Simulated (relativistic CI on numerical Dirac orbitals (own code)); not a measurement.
Calculated levels, Bh LXXXI

Calculated at this level of theory: Dirac-Coulomb-Breit CI, orbitals from a KLI potential per configuration, model QED (radiative potential, 1s self-energy scaled to tabulated hydrogen-like ionisation energies), unscaled Slater integrals (own radial code, finite nucleus).

Configurations in the expansion (outside the closed core [Ne]): 3s²3p⁶3d⁹, 3s²3p⁵3d¹⁰, 3s3p⁶3d¹⁰, 3s²3p⁶3d⁸4s, 3s²3p⁶3d⁸4p, 3s²3p⁶3d⁸4d, 3s²3p⁴3d¹⁰4s, 3s²3p⁵3d⁹4s, 3s²3p⁶3d⁸4f, 3s²3p⁴3d¹⁰4p, 3s²3p⁶3d⁷4s², 3s²3p⁵3d⁹4p, 3s²3p⁴3d¹⁰4d, 3s²3p⁶3d⁷4s4p, 3s3p⁵3d¹⁰4s, 3s²3p⁵3d⁹4d. Levels of other configurations are missing.

The lowest level is 3s²3p⁶3d⁹ ²D5/2, with 100 % of that term; Hund's rules for 3s²3p⁶3d⁹ give ²D with J = 5/2, in agreement.

```
No.  Configuration  Term     J   E (Ry)    %  Next component (%)  Landé g  Lifetime (s)
  1      3s²3p⁶3d⁹    ²D   5/2    0.000  100                        1.174              
  2      3s²3p⁶3d⁹    ²D   3/2   28.330  100                        0.771      2.12e-09
  3     3s²3p⁵3d¹⁰   ²P°   3/2   75.061  100                        1.305      1.25e-13
  4     3s²3p⁵3d¹⁰   ²P°   1/2  230.104  100                        0.622      6.95e-15
  5      3s3p⁶3d¹⁰    ²S   1/2  262.945  100                        1.959      6.13e-15
  6    3s²3p⁶3d⁸4s    ⁴F   9/2  273.572   82               17 ²G    1.269      7.05e-11
  7    3s²3p⁶3d⁸4s    ²F   7/2  273.985   61               21 ⁴F    1.091      6.25e-12
  8    3s²3p⁶3d⁸4s    ²D   5/2  274.812   48               44 ⁴P    1.333      1.91e-11
  9    3s²3p⁶3d⁸4s    ²D   3/2  275.033   49               36 ²P    1.003      6.88e-12
 10    3s²3p⁶3d⁸4s    ²S   1/2  277.492   57               29 ⁴P    1.990      2.58e-12
 11    3s²3p⁶3d⁸4p   ⁴D°   7/2  287.354   44              26 ²F°    1.241      7.24e-12
 12    3s²3p⁶3d⁸4p   ²G°   9/2  287.497   41              25 ⁴G°    1.120      9.50e-12
 13    3s²3p⁶3d⁸4p   ²P°   3/2  288.531   30              29 ²D°    1.271      9.35e-12
 14    3s²3p⁶3d⁸4p   ²F°   5/2  288.609   39              30 ²D°    1.065      9.37e-12
 15    3s²3p⁶3d⁸4p   ²P°   1/2  291.162   66              24 ⁴D°    0.645      6.30e-12
 16    3s²3p⁶3d⁸4s    ⁴F   7/2  301.907   76               23 ²F    1.189      1.52e-11
 17    3s²3p⁶3d⁸4s    ⁴F   5/2  302.040   63               36 ²F    0.946      1.12e-11
 18    3s²3p⁶3d⁸4s    ⁴P   5/2  303.097   49               23 ²F    1.284      1.21e-11
 19    3s²3p⁶3d⁸4s    ⁴P   3/2  303.221   28               26 ²P    1.076      1.17e-11
 20    3s²3p⁶3d⁸4s    ²G   9/2  303.505   82               17 ⁴F    1.124      1.26e-11
 21    3s²3p⁶3d⁸4s    ²G   7/2  303.639   82               16 ²F    0.910      9.34e-12
 22    3s²3p⁶3d⁸4s    ⁴P   3/2  303.827   63               33 ²P    1.537      1.09e-11
 23    3s²3p⁶3d⁸4s    ²P   1/2  304.097   67               33 ⁴P    1.310      5.58e-12
 24    3s²3p⁶3d⁸4p   ⁴G°   7/2  315.636   54              19 ²G°    0.994      1.74e-13
 25    3s²3p⁶3d⁸4p   ⁴F°   5/2  315.779   38              27 ⁴D°    1.092      3.48e-14
 26    3s²3p⁶3d⁸4p   ²D°   3/2  316.815   26              23 ⁴D°    1.174      8.49e-14
 27    3s²3p⁶3d⁸4p   ²D°   5/2  316.991   29              26 ²F°    1.063      2.60e-14
 28    3s²3p⁶3d⁸4p   ²H°   9/2  317.171   61              29 ²G°    0.975      9.60e-12
 29    3s²3p⁶3d⁸4p   ⁴P°   1/2  317.396   51              28 ⁴D°    1.762      9.62e-12
 30    3s²3p⁶3d⁸4p   ²F°   7/2  317.545   53              33 ²G°    1.064      1.57e-14
 31    3s²3p⁶3d⁸4p   ⁴D°   3/2  317.865   42              31 ²P°    1.260      1.77e-14
 32    3s²3p⁶3d⁸4s    ⁴F   3/2  330.960   65               30 ²D    0.542      2.25e-11
 33    3s²3p⁶3d⁸4s    ²F   5/2  331.121   37               29 ²D    1.018      7.56e-12
 34    3s²3p⁶3d⁸4s    ²S   1/2  334.040   43               37 ⁴P    1.970      6.33e-12
 35    3s²3p⁶3d⁸4p   ⁴G°  11/2  343.985   82              18 ²H°    1.218      6.38e-14
 36    3s²3p⁶3d⁸4p   ²D°   5/2  344.003   52              20 ²F°    1.125      1.31e-14
 37    3s²3p⁶3d⁸4p   ⁴F°   9/2  344.053   48              33 ²G°    1.220      9.83e-14
 38    3s²3p⁶3d⁸4p   ²F°   7/2  344.111   49              30 ⁴D°    1.192      1.11e-14
 39    3s²3p⁶3d⁸4p   ⁴G°   5/2  344.643   47              38 ²F°    0.753      5.90e-14
 40    3s²3p⁶3d⁸4p   ²D°   5/2  344.783   48              21 ⁴P°    1.236      9.27e-15
 41    3s²3p⁶3d⁸4p   ²D°   3/2  345.297   47              28 ⁴F°    0.811      9.86e-15
 42    3s²3p⁶3d⁸4p   ²P°   1/2  345.363   57              23 ²S°    0.990      8.61e-14
 43    3s²3p⁶3d⁸4p   ²P°   3/2  345.396   50              19 ²D°    1.180      7.31e-15
 44    3s²3p⁶3d⁸4p   ²F°   7/2  345.543   46              42 ⁴D°    1.225      4.28e-14
 45    3s²3p⁵3d⁹4s   ⁴F°   9/2  346.648   85   8 3s²3p⁶3d⁸4p ⁴F°    1.291      1.14e-13
 46    3s²3p⁵3d⁹4s   ²F°   7/2  347.048   68              26 ⁴F°    1.144      8.74e-15
 47    3s²3p⁶3d⁸4p   ²P°   3/2  347.694   40  15 3s²3p⁵3d⁹4s ²D°    1.260      8.26e-14
 48    3s²3p⁶3d⁸4p   ²P°   1/2  347.892   55              32 ⁴D°    0.644      2.00e-14
 49    3s²3p⁵3d⁹4s   ²D°   5/2  348.282   41              34 ⁴P°    1.319      2.40e-14
 50    3s²3p⁵3d⁹4s   ²D°   3/2  348.482   33              22 ²P°    1.102      1.57e-14
 51    3s²3p⁵3d⁹4s   ⁴D°   7/2  349.904   69              24 ²F°    1.320      2.60e-14
 52    3s²3p⁵3d⁹4s   ²D°   5/2  350.516   53              22 ²F°    1.113      1.09e-14
 53    3s²3p⁵3d⁹4s   ²P°   1/2  351.428   75              10 ⁴P°    0.816      7.10e-14
 54    3s²3p⁵3d⁹4s   ²P°   3/2  351.492   59              23 ⁴P°    1.375      1.16e-14
 55    3s²3p⁵3d⁹4p    ⁴D   7/2  359.784   47               22 ⁴F    1.275      1.54e-12
 56    3s²3p⁵3d⁹4p    ²G   9/2  360.046   41               28 ⁴G    1.155      7.21e-13
 57    3s²3p⁵3d⁹4p    ²F   5/2  360.455   16               13 ²D    1.205      9.30e-13
 58    3s²3p⁵3d⁹4p    ²D   3/2  360.849   24               23 ²P    1.217      4.93e-13
 59    3s²3p⁵3d⁹4p    ²D   5/2  361.039   22               21 ²F    1.188      3.60e-13
 60    3s²3p⁵3d⁹4p    ²F   7/2  361.892   19               14 ⁴D    1.174      1.23e-13
 61    3s²3p⁶3d⁸4d    ²H  11/2  362.675   46               29 ⁴H    1.071      5.57e-14
 62    3s²3p⁶3d⁸4d    ²P   1/2  363.159   20               20 ⁴P    1.403      1.88e-13
 63    3s²3p⁵3d⁹4p    ²D   3/2  363.225   25   22 3s²3p⁶3d⁸4d ²D    1.045      1.22e-13
 64    3s²3p⁶3d⁸4d    ²G   9/2  363.332   29               28 ⁴G    1.117      4.86e-14
 65    3s²3p⁶3d⁸4d    ²G   7/2  364.143   36               27 ²F    1.045      5.32e-14
 66    3s²3p⁶3d⁸4d    ²F   5/2  364.505   35               16 ²D    1.041      4.24e-14
 67    3s²3p⁵3d⁹4p    ²F   7/2  364.737   22               15 ⁴F    1.134      3.93e-14
 68    3s²3p⁵3d⁹4p    ⁴P   5/2  365.127   20   18 3s²3p⁶3d⁸4d ⁴P    1.322      3.35e-14
 69    3s²3p⁶3d⁸4d    ²D   3/2  365.468   24   22 3s²3p⁵3d⁹4p ²D    1.011      4.93e-14
 70    3s²3p⁵3d⁹4p    ²P   1/2  366.022   24   16 3s²3p⁶3d⁸4d ⁴P    1.380      4.26e-14
```

Energies count from the lowest computed level; ° marks odd parity; lifetimes are radiative, by E1, M1, E2, M2 decay to levels of this space only.

The mean weight of the leading LS term, summed over parents, in these 70 levels is 51 %, and that of the leading jj configuration (from the same eigenvectors) 91 %, so jj coupling describes them better and the LS labels are nominal.

At this charge energies of transitions that change n are usually good to better than 1 %, and those within a shell (Δn = 0) to a few per cent.

LS names give the leading component of a level, which can be under half, so a name can repeat, a term be missing and a line seem to break the LS rules.

Time and hardware: the calculation behind this took 0.84 s of wall time on one thread (processor not recorded).
